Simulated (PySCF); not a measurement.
These 2 structures share the formula C12H16NbO2 (doublet state). Computed, not measured: PySCF, PBE0-D3(BJ)/def2-SVP geometry optimisation, gas phase, def2 core potentials past Kr. Energies are electronic, without zero-point or thermal terms, for one conformer each. No frequencies were run at this level. Point groups hold within 0.08 Å. The open-shell SCF solutions weren't tested for stability.

**Question.** Rank from lowest to highest electronic energy at this level (kcal/mol).
A. `C[c-]12->[Nb+2]3456789([OH])([OH])(<-[cH]([cH]->3[cH]->41)[cH]->52)<-[cH]1[cH]->6[cH]->7[c-]->8(C)[cH]->91` (Nb(C5H4Me)2(OH)2) [radical]
B. NbCp2(OMe)2 (`C[O][Nb+2]12345678([O]C)(<-[cH]9[cH]->1[cH]->2[cH-]->3[cH]->49)<-[cH]1[cH]->5[cH]->6[cH-]->7[cH]->81`) [radical]

**Answer.** A (0.0), B (29.9).

| SMILES | E (Eh) | E rel (kcal/mol) | dipole (D) | point group | A, B, C (MHz) | ⟨S²⟩ |
| --- | --- | --- | --- | --- | --- | --- |
| C[c-]12->[Nb+2]3456789([OH])([OH])(<-[cH]([cH]->3[cH]->41)[cH]->52)<-[cH]1[cH]->6[cH]->7[c-]->8(C)[cH]->91 | -673.32028 | 0.0 | 0.77 | near C2 | 965.5, 481.5, 467.8 | 0.754 |
| C[O][Nb+2]12345678([O]C)(<-[cH]9[cH]->1[cH]->2[cH-]->3[cH]->49)<-[cH]1[cH]->5[cH]->6[cH-]->7[cH]->81 | -673.27259 | 29.9 | 2.47 | C1 | 704.3, 613.3, 541.5 | 0.754 |

Cost: of two timed runs behind this (PBE0-D3(BJ)/def2-SVP geometry optimisation; inputs of 31 atoms), the shorter took 63 min of wall time and the longer 65 min, on one thread of AMD EPYC 9R45 or Arm Neoverse V2. The hosts were shared with other jobs.
